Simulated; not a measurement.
Results of a calculation; reference values are marked as such.
Question: All-electron atom: Cn II in [Hg] 5f14 6p5 6d10 7s2 (not the ground configuration). Code: a radial shooting solver on a logarithmic mesh with Libxc functionals. Model: Dirac Kohn-Sham, PBE, spin-unpolarised, spherical densities, finite nucleus; open shells are shared between the two j in proportion to 2j + 1; Fermi nuclear charge, rms radius 6.07 fm (estimated from 0.836 A^(1/3) + 0.57 fm). Some entries of the table are withheld. Estimate them.

orbital     occ.  eigenvalue (eV)  <r^2> (bohr^2)
1s1/2          2        -191350.2       0.0001411
2s1/2          2        -38877.39        0.002001
2p1/2          2        -37917.11        0.001285
2p3/2          4        -27076.35        0.002433
3s1/2          2        -10416.14         0.01324
3p1/2          2        -9935.745             (1)
3p3/2          4        -7316.462             (2)
3d3/2          4        -6552.456         0.01281
3d5/2          6        -6104.782         0.01432
4s1/2          2        -2977.210         0.05958
4p1/2          2        -2740.158         0.05769
4p3/2          4        -1994.616         0.08175
4d3/2          4        -1623.372             (3)
4d5/2          6        -1502.920             (4)
4f5/2          6              (5)         0.07232
4f7/2          8              (6)         0.07531
5s1/2          2        -776.8841          0.2307
5p1/2          2              (7)          0.2391
5p3/2          4              (8)          0.3353
5d3/2          4        -302.2929          0.3786
5d5/2          6        -272.1171          0.4126
6s1/2          2        -147.9537          0.9593
6p1/2    1.66667        -109.6247           1.095
5f5/2          6         -89.1513          0.5710
5f7/2          8         -82.8046          0.5988
6p3/2    3.33333         -65.0804           1.667
6d3/2          4         -21.5852           2.896
7s1/2          2         -18.7783           5.918
6d5/2          6         -18.0358           3.363

Answer: 
(1) 3p1/2 <r^2> (bohr^2): 0.01153
(2) 3p3/2 <r^2> (bohr^2): 0.01750
(3) 4d3/2 <r^2> (bohr^2): 0.07759
(4) 4d5/2 <r^2> (bohr^2): 0.08442
(5) 4f5/2 eigenvalue (eV): -1015.727
(6) 4f7/2 eigenvalue (eV): -980.3190
(7) 5p1/2 eigenvalue (eV): -670.6606
(8) 5p3/2 eigenvalue (eV): -457.6787

Time and hardware: the calculation behind this took 0.21 s on one thread (processor not recorded).
